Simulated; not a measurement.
**Reading a saddle point**

A first-order saddle point of CH7BFN, singlet, PBE0-D4/def2-TZVP, with one imaginary mode of 723i cm⁻¹:

```tsv
atom	x (Å)	y (Å)	z (Å)
B1	-0.3340	-0.0332	-1.2288
F2	-1.7709	-1.0026	-0.6238
H3	0.4256	-0.8853	-1.5786
H4	-0.8436	0.7129	-2.0083
H5	-1.3059	-0.4011	0.1371
N6	-0.2007	0.4508	0.1820
C7	0.9059	0.0280	1.0300
H8	-0.4601	1.4148	0.3361
H9	1.0787	-1.0379	0.8817
H10	1.8317	0.5579	0.7889
H11	0.6732	0.1956	2.0836
```

Computed with an electronic-structure code (basis: def2-TZVPP and def2-QZVPP); correlated methods freeze the cores. Extrapolation: Hartree–Fock as exp(−7.88 √X), correlation as X^−2.97.

Question: Which contacts change along the imaginary mode, and what lies on either side? (A judgement: the text doesn't fix the answer.)

Answer: The calculation gives: The step is CH₅N ([CH3][NH2]) + BH₂F ([BH2][F]) → CH₆BN ([BH2][NH][CH3]) + HF, with the molecules in contact on both sides. Shortening one way: B1–N6, F2–H5; lengthening the same way: B1–F2, H5–N6.
```
 pair  one side (Å)  saddle (Å)  other side (Å)
B1–N6          1.64        1.50            1.39
F2–H5          2.59        1.08            0.94
B1–F2          1.40        1.84            3.31
H5–N6          1.02        1.40            1.91
```

Question: Which side is lower, and how far does the saddle lie above each? (Judge from chemistry; the value comes from the calculation.)

Answer: The calculation gives: The side with B1–F2, H5–N6 short is lower by 77.4 kJ/mol; the saddle lies 151.7 kJ/mol above it and 74.3 kJ/mol above the other (CCSD(T) at an estimated basis limit (MP2 extrapolated from triple and quadruple zeta, plus CCSD(T) − MP2 in triple zeta); electronic energies).

No T1 diagnostic of these runs exceeds 0.012.

The step is the kind of exchange with an N–H group that builds nitride films in atomic layer and chemical vapour deposition.

Labels in which every atom is bracketed show which atoms are joined, not bond orders.

For scale, one of the runs: CCSD(T)/def2-TZVPP, 222 basis functions, launched by `dft run in.yaml --threads 4 --pin off --events-out ev --progress --plain --max-ram 9574MiB`. Time: 69 s of wall clock on 4 CPU threads of an Arm Neoverse V1; the host was shared. Peak host memory: 3.7 GiB.
